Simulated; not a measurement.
One start relaxed at several levels (unnamed code in def2-TZVP with def2 ECPs; correlated levels with the program's default frozen cores; PBE unrestricted, r2SCAN unrestricted, B3LYP (VWN5) unrestricted, PBE0 unrestricted, CCSD(T) unrestricted): InCl, multiplicity 1.

```xyz
2

In    -0.7539    -0.6439    -0.7177
Cl     0.7539     0.6439     0.7177
```
Charge 0, spin multiplicity 1.

CCSD(T) started from a stationary point reached with PBE0/def2-TZVP with def2 ECPs. Bonds are judged by distance (1.2 times the sum of covalent radii, 1.32 for bridging hydrogen, 1.5 where pieces are held stiffly; atoms across a flat four-ring of two O, N, S or halogen bridges, and doubly bridged s-block atoms, are not joined).

| level | first stationary point | lowering from it (kcal/mol) | final structure | point group | Cl–In bonds (Å) | lowest mode (cm⁻¹) | rough cost (core-s, shared machine) |
|---|---|---|---|---|---|---|---|
| PBE | minimum | 0.0 | same bonds | C∞v | 2.436 | 300 | 20 |
| r2SCAN | minimum | 0.0 | same bonds | C∞v | 2.412 | 315 | 40 |
| B3LYP (VWN5) | minimum | 0.0 | same bonds | C∞v | 2.442 | 300 | 30 |
| PBE0 | minimum | 0.0 | same bonds | C∞v | 2.414 | 312 | 30 |
| CCSD(T) | minimum | 0.0 | same bonds | C∞v | [?] | [?] | 1000 (from a pre-relaxed start) |

Q: Estimate the withheld CCSD(T) entries.

A: 
- CCSD(T), Cl–In bonds (Å): 2.408
- CCSD(T), lowest mode (cm⁻¹): 321

No other multiplicity that converged ends lower. Spin–orbit coupling is left out, which matters for heavy atoms.
PBE, r2SCAN, B3LYP (VWN5), PBE0: At the end point <S²> = 0.00.
CCSD(T): At the end point <S²> of the reference = 0.00.
CCSD(T): Frozen orbitals beyond the core potentials: 9.
